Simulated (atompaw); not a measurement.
Zn (Z = 30) PAW (atompaw): all-electron and pseudo phase curves

* Element: Zn
* Generator: atompaw 4.2.0.5
* Type: PAW
* Functional: PBE
* Relativity: scalar-relativistic
* Frozen core: [Ne]
* Valence charge: 20
* Reference configuration: 3s2 3p6 3d10 4s2 4p0
* Partial waves: 3s (bound): rc 0.75 bohr; 4s (bound): rc 1.60 bohr; 3p (bound): rc 0.80 bohr; 4p (bound, empty): rc 1.60 bohr; 3d (bound): rc 1.60 bohr; 3d channel at 0.75 Ry: rc 1.60 bohr
* Local potential: ultrasoft scheme with l = 3 at 0 Ry, radius 1.20 bohr
* Core correction: smooth core density matched at 1.35 bohr
* Augmentation charge: sinc compensation charge, radius 1.45 bohr; PAW radius 1.60 bohr; waves and projectors: custom rrkj vanderbiltortho

The phase is arctan(r·u′/u) with u = r·R(r), unwrapped; energies in Ry, scanned from -11 to 5 Ry. A pole is an energy at which the radial function vanishes at the test radius. The pseudo phase is shifted by a multiple of π to meet the all-electron one at the reference energy, and phase errors are pseudo minus all-electron; the curves can meet again beyond the range given. Levels narrower than the energy grid can be missing from the lists of poles.

```
channel  radius (bohr)  reference energy (Ry)  poles, all-electron  poles, pseudo  unbroken range about the reference energy with phases within 0.05 rad  phase error 1 Ry above the reference energy (rad)
      s           1.61                  -0.44                -9.37          -9.37                                                        the whole range                                             -0.006
      p           1.61                  -0.08                -5.90          -5.91                                                              below 1.9                                             -0.004
      d           1.61                  -0.75                -0.14          -0.14                                                              below 3.7                                             -0.000
```

Phases in the s channel:

```json
{"E (Ry)": "-11.00", "all-electron": "1.333", "pseudo": "1.331"}
{"E (Ry)": "-10.52", "all-electron": "1.307", "pseudo": "1.305"}
{"E (Ry)": "-10.04", "all-electron": "1.234", "pseudo": "1.230"}
{"E (Ry)": "-9.56", "all-electron": "-1.019", "pseudo": "-1.023"}
{"E (Ry)": "-9.08", "all-electron": "-1.689", "pseudo": "-1.690"}
{"E (Ry)": "-8.60", "all-electron": "-1.744", "pseudo": "-1.746"}
{"E (Ry)": "-8.12", "all-electron": "-1.769", "pseudo": "-1.771"}
{"E (Ry)": "-7.64", "all-electron": "-1.786", "pseudo": "-1.788"}
{"E (Ry)": "-7.16", "all-electron": "-1.800", "pseudo": "-1.803"}
{"E (Ry)": "-6.68", "all-electron": "-1.814", "pseudo": "-1.817"}
{"E (Ry)": "-6.20", "all-electron": "-1.828", "pseudo": "-1.831"}
{"E (Ry)": "-5.72", "all-electron": "-1.843", "pseudo": "-1.846"}
{"E (Ry)": "-5.24", "all-electron": "-1.860", "pseudo": "-1.862"}
{"E (Ry)": "-4.76", "all-electron": "-1.878", "pseudo": "-1.880"}
{"E (Ry)": "-4.28", "all-electron": "-1.899", "pseudo": "-1.901"}
{"E (Ry)": "-3.80", "all-electron": "-1.923", "pseudo": "-1.925"}
{"E (Ry)": "-3.32", "all-electron": "-1.952", "pseudo": "-1.954"}
{"E (Ry)": "-2.84", "all-electron": "-1.987", "pseudo": "-1.989"}
{"E (Ry)": "-2.36", "all-electron": "-2.030", "pseudo": "-2.032"}
{"E (Ry)": "-1.88", "all-electron": "-2.086", "pseudo": "-2.088"}
{"E (Ry)": "-1.40", "all-electron": "-2.161", "pseudo": "-2.162"}
{"E (Ry)": "-0.92", "all-electron": "-2.263", "pseudo": "-2.263"}
{"E (Ry)": "-0.44", "all-electron": "-2.409", "pseudo": "-2.409"}
{"E (Ry)": "0.04", "all-electron": "-2.623", "pseudo": "-2.624"}
{"E (Ry)": "0.52", "all-electron": "-2.933", "pseudo": "-2.939"}
{"E (Ry)": "1.00", "all-electron": "-3.320", "pseudo": "-3.336"}
{"E (Ry)": "1.48", "all-electron": "-3.692", "pseudo": "-3.717"}
{"E (Ry)": "1.96", "all-electron": "-3.973", "pseudo": "-4.004"}
{"E (Ry)": "2.44", "all-electron": "-4.166", "pseudo": "-4.198"}
{"E (Ry)": "2.92", "all-electron": "-4.298", "pseudo": "-4.331"}
{"E (Ry)": "3.40", "all-electron": "-4.391", "pseudo": "-4.425"}
{"E (Ry)": "3.88", "all-electron": "-4.460", "pseudo": "-4.496"}
{"E (Ry)": "4.36", "all-electron": "-4.513", "pseudo": "-4.551"}
{"E (Ry)": "4.84", "all-electron": "-4.554", "pseudo": "-4.595"}
```

The atompaw run behind this needed 5.5 s of wall time on one thread (processor not recorded).
